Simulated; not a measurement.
Someone proposes this structure and relaxes it. Si(OH)4 (intended: SMILES O[Si](O)(O)O), positions of O1 and Si2 exchanged.

```xyz
9

O      0.0032    -0.0026    -0.0034
Si     0.7300     1.1896    -0.8331
O     -1.0587     0.7072     1.0013
O     -0.6490    -1.0050    -1.1043
O      0.9826    -0.9075     0.9239
H      0.9659     1.9881    -0.3694
H     -1.4016     0.2003     1.7312
H     -1.1196    -0.6278    -1.8416
H      1.5473    -1.5424     0.4954
```
Charge 0, spin multiplicity 1.

Method: PBE0/def2-TZVP, restricted.

After 23 energy evaluations the energy has fallen by 348.3 kcal/mol and it ends as a unit of H2O3 + H2OSi held by a long O1···Si2 bond of 2.39 Å. Against the start: No longer counted as bonds: O1–Si2 (1.62 → 2.39 Å). Newly counted as bonds: O1–O3 (1.63 → 1.41 Å), O1–O4 (1.63 → 1.40 Å), Si2–O5 (2.75 → 1.66 Å). The end point (C1): minimum.

Final geometry:
```xyz
9

O     -0.8582    -0.2372     0.4181
Si     1.2011     0.5392    -0.5260
O     -1.6592     0.9169     0.5067
O     -1.3278    -1.0144    -0.6476
O      2.2227    -0.4957     0.2767
H      1.2044     1.6230     0.5378
H     -2.4034     0.5963     1.0377
H     -0.8120    -0.6325    -1.3934
H      2.4325    -1.2959    -0.2100
```

Another start of this set ends 263.0 kcal/mol lower at this level (the intended structure, SMILES O[Si](O)(O)O; S4). Bonds are judged by distance (1.2 times the sum of covalent radii, 1.32 for bridging hydrogen, 1.5 where pieces are held stiffly; atoms across a flat four-ring of two O, N, S or halogen bridges, and doubly bridged s-block atoms, are not joined).
